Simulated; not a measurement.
Consider the ligand exchange at a Ga–C bond: `[CH3][GaH][CH]=O` + NH₃ → `[CH3][GaH][NH2]` + `C=O`.

Calculated with an electronic-structure code (gas phase, PBE0-D4/def2-TZVP geometries, no zero-point term in ΔE). CCSD(T)/CBS is the MP2 limit (def2-TZVPP, def2-QZVPP) plus CCSD(T) − MP2 in def2-TZVPP, frozen cores. This one scheme is used for every species. Functionals use def2-TZVPP. For Ga outer-core shells are correlated without core-valence functions, which leaves a few kJ/mol of doubt a bond. Scalar relativity is left out up to krypton. Each species was taken in one conformer, which may not be the lowest.

`[CH3][GaH][CH]=O`:

Z-matrix (Å, degrees):
```
C
Ga 1 1.963
H 1 1.090 2 112.1
H 1 1.092 2 110.4 3 122.1
H 1 1.094 2 109.4 3 -119.8
C 2 2.021 1 118.0 3 -153.3
H 2 1.572 1 123.7 3 18.5
O 6 1.211 2 113.2 1 77.1
H 6 1.118 2 128.3 1 -103.9
```

NH₃:

```xyz
4

N     0.120    0.178    0.182
H     0.782   -0.159   -0.506
H    -0.263   -0.635    0.649
H    -0.639    0.615   -0.326
```

`[CH3][GaH][NH2]`:

Z-matrix (Å, degrees):
```
C
Ga 1 1.962
H 1 1.093 2 110.5
H 1 1.093 2 110.4 3 118.4
H 1 1.091 2 111.7 3 -120.8
N 2 1.819 1 118.1 3 121.0
H 2 1.566 1 126.4 3 -59.0
H 6 1.006 2 124.0 1 -180.0
H 6 1.006 2 124.3 1 -0.0
```

`C=O`:

```xyz
4

C     0.004   -0.001    0.002
O    -1.067    0.202   -0.487
H     0.164   -0.795    0.759
H     0.899    0.593   -0.274
```

(1) Is it downhill or uphill in electronic energy at CCSD(T)/CBS, and by how much? (An estimate is asked.)

(2) What do these levels give: BHLYP-D4, ωB97X-V, PBE, LC-ωPBE, HF/def2-TZVPP, HF/CBS(def2)? (An estimate is asked.)

Largest T1 diagnostic among the species: 0.015.

## Answers

(1) The calculation gave: Downhill: ΔE = -0.81 eV.

(2) The program gave: BHLYP-D4 -0.80, ωB97X-V -0.78, PBE -0.67, LC-ωPBE -0.78, HF/def2-TZVPP -0.86, HF/CBS(def2) -0.86 eV.

From r2SCAN to r2SCAN0 (25 % exact exchange), in def2-TZVPP and without D4, ΔE moves by −0.03 eV. At CCSD(T), def2-SVP lies −0.10 eV from the extrapolated value and def2-TZVPP +0.01 eV. Leaving LDA and LC-ωPBE aside and taking each functional with its dispersion term where it has one, the values, not all of them listed here, spread over 0.14 eV, from PBE-QIDH to revPBE-D4. LDA lies −0.07 eV from PBE without D4.

Wall-clock times of runs on species here (4 to 9 atoms): revPBE-D4/def2-TZVPP single point (4 runs), 0.35 to 3.1 s each; PBE-D4/def2-TZVPP single point (4 runs), 0.4 to 3.8 s each; LC-wPBE/def2-TZVPP single point (2 runs), 0.75 to 4.2 s each; CCSD(T)/def2-QZVPP single point (2 runs), 7 to 10 s each; PBE0-D4/def2-TZVP relaxation (4 runs), 2.4 s to 4.2 min each; PBE0-D4/def2-TZVP vibrational analysis (4 runs), 4 s to 3.1 min each. They ran on 2 threads of AMD EPYC 7R13 or Intel Xeon Platinum 8375C (where recorded). Some hosts were shared, so the times are rough. The program was a development build.
